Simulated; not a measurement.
Wavefunction ladder for `CC1=CC(C)=[O+][Sn-]([Cl])[O]1`

```xyz
16

C     0.352    2.556    0.138
C     0.638    1.090    0.092
C    -0.413    0.180    0.208
C    -0.287   -1.209    0.249
C    -1.504   -2.053    0.453
O     0.802   -1.857    0.133
Sn    2.663   -1.114   -0.614
Cl    1.756   -0.898   -2.831
O     1.867    0.788   -0.046
H     0.626    2.993   -0.826
H     0.986    3.024    0.894
H    -0.694    2.772    0.348
H    -1.408    0.588    0.318
H    -2.398   -1.460    0.639
H    -1.654   -2.666   -0.440
H    -1.332   -2.736    1.287
```

Charge 0, multiplicity 1. Correlated methods include outer-core shells of Sn, which these sets cover unevenly. Sn: def2 effective core potential. The geometry is a stationary point of PBE0-D4/def2-TZVP. Frozen core, restricted reference.

| basis | HF (Eh) | MP2 corr. |
| --- | --- | --- |
| def2-SVP | -1015.70778 | -1.24730 |
| def2-TZVPP | -1016.26953 | -1.76735 |
| def2-QZVPP | -1016.30024 | -2.09096 |

**Question.** Estimate the CCSD correlation energy and the (T) correction in each basis where they were run (hartree).

**Answer.** 
```json
{"basis": "def2-SVP", "CCSD corr.": "-1.31312", "(T)": "-0.04585"}
{"basis": "def2-TZVPP", "CCSD corr.": "-1.80229", "(T)": "-0.07952"}
```

Wall-clock times of runs on this molecule (16 atoms): PBE0-D4/def2-TZVPP single point, 6 s; MP2/def2-QZVPP single point, 13 s; PBE0-D4/def2-TZVP relaxation, 1.8 min. They ran on one NVIDIA H100 GPU, with 5 threads of AMD EPYC 7R13. The hosts and some GPUs were shared, and the program was a development build.
